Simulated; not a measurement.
Au(NCMe)Br (C₂H₃AuBrN), relaxed as a singlet with RKS PBE-D4/def2-SVP, starting from the GFN2-xTB geometry. Force threshold 0.02 eV/Å.

In the def2 sets Au takes a core potential; there is no spin–orbit coupling.

Start:

```
atom   x (Å)   y (Å)   z (Å)
 Au1   1.644  -2.135   0.423
  N2   0.474  -0.624   0.130
  C3  -0.215   0.276  -0.051
  C4  -1.072   1.391  -0.274
  H5  -2.075   1.159   0.085
  H6  -1.112   1.614  -1.341
  H7  -0.688   2.260   0.262
 Br8   3.043  -3.941   0.766
```

(1) Estimate the energy that the relaxation releases and the steps that it takes.

(2) Does the start keep its bonding?

(3) Predict the relaxed structure.

Results:

(1) 11.4 kJ/mol, in 4 steps; 4.1 s on 4 threads of Arm Neoverse V2 on a shared host. No frequencies were taken in this run, so the end may be a saddle point.

(2) By distances, no bond broke or formed. The bond that changes most is Au1–Br8, from 2.31 to 2.38 Å (atoms count from 1).

(3) 
```tsv
atom	x (Å)	y (Å)	z (Å)
Au1	1.6818	-2.1844	0.4307
N2	0.4827	-0.6327	0.1295
C3	-0.2201	0.2831	-0.0533
C4	-1.0929	1.4186	-0.2790
H5	-2.1166	1.1937	0.0828
H6	-1.1428	1.6554	-1.3610
H7	-0.7126	2.3086	0.2620
Br8	3.1206	-4.0423	0.7883
```
Bond lengths: 1 × Au–N 1.98 Å; 1 × Au–Br 2.38 Å; 1 × C–N 1.17 Å; 1 × C–C 1.45 Å; 3 × C–H 1.11 Å.
